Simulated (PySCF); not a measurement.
Ionisation energy of Am⁷⁶⁺ by level of theory

Am⁷⁶⁺ [Ar] 3d1 (2D) → Am⁷⁷⁺ [Ar] (1S), as a difference of total energies. Calculation: PySCF 2.14, in an even-tempered Gaussian basis (16 s from 26 bohr⁻², ratio 2.5; 13 p from 34 bohr⁻², ratio 2.5; 7 d from 34 bohr⁻², ratio 2.5; 4 f from 120 bohr⁻², ratio 2.7; 3 g from 180 bohr⁻², ratio 2.7); scalar relativity by spin-free X2C-1e. Correlated levels: outer shells: [Ne] frozen; virtual orbitals above 40 to 60 times the deepest correlated orbital energy dropped. The calculations carry no spin-orbit coupling.

```
                method  ionisation energy (eV)
                   UHF                  9816.7
                   LDA                  9816.1
                   PBE                  9818.9
                  PBE0                  9818.7
                r2SCAN                  9820.0
                PBEsol                  9817.1
                  TPSS                  9818.2
    MP2 (outer shells)                  9816.5
SCS-MP2 (outer shells)                  9816.5
```

A first-order spin-orbit estimate (lowest level to lowest level, LS coupling) adds 146.4 eV.

Breit and QED terms and the two-electron picture change are absent.

First order in ζ underestimates the shift of j = l − 1/2 levels at high Z.

For comparison: 9960 ± 110 eV (theoretical estimate listed by NIST; NIST Atomic Spectra Database, ionization energies).
